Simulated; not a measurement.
Reactions of `C#CC(F)[SiH3]`.

Isolated molecules relaxed with PBE0-D4/def2-TZVP; ΔE leaves out vibrations. CCSD(T)/CBS adds triple-zeta CCSD(T) − MP2 to the extrapolated MP2 energy (def2 sets, frozen cores). This one scheme is used for every species. DFT in def2-TZVPP. Elements past krypton have def2 core potentials. For Ge, I outer-core shells are correlated without core-valence functions, which leaves a few kJ/mol of doubt a bond. Scalar relativity is left out up to krypton. Each species was taken in one conformer, which may not be the lowest.

```tsv
reaction	r2SCAN-D4 (kJ/mol)
`C#CC(F)[SiH3]` → `FC1C=C1[SiH3]`	-12
`C#CC(F)[SiH3]` → `C#C[SiH3]` + `[CH]F`	345
`C#CC(F)[SiH3]` + `CNB(F)F` → `FB(F)N[SiH3]` + `C#CC(C)F`	-109
`C#CC(F)[SiH3]` + `CCl` → `C#CC(F)CCl` + SiH₄	12
`C#CC(F)[SiH3]` → `C=C1C[SiH]1F`	-229
`C#CC(F)[SiH3]` + `[CH3][Ge]([F])([F])[SiH3]` → `[F][Ge]([F])([SiH3])[SiH3]` + `C#CC(C)F`	-5
`C#CC(F)[SiH3]` + HI → `FC([SiH3])I` + acetylene	25
`C#CC(F)[SiH3]` + `COC(=O)O` → `C#COC(=O)OC` + `FC[SiH3]`	101
`C#CC(F)[SiH3]` + H₂ → `C#CC[SiH3]` + H–F	-123
`C#CC(F)[SiH3]` → `F/C=C1/C[SiH2]1`	-45
```

Question: Give the CCSD(T)/CBS values in the same order. (Estimate.)

Answer: The calculation gave: 3, 318, -115, 7, -217, -2, 15, 106, -139, -21 kJ/mol.

Largest T1 diagnostic: 0.018, for `[CH]F`.

Wall-clock times of runs on species here (2 to 11 atoms): PBE0-D4/def2-TZVPP single point (23 runs), 0.05 to 5.5 s each; PBE0-D4/def2-TZVP vibrational analysis (19 runs), 0.15 s to 3.8 min each. They ran on 2 to 4 threads of various AMD EPYC, Arm Neoverse and Intel Xeon processors (where recorded). Some hosts were shared, and the program was a development build.
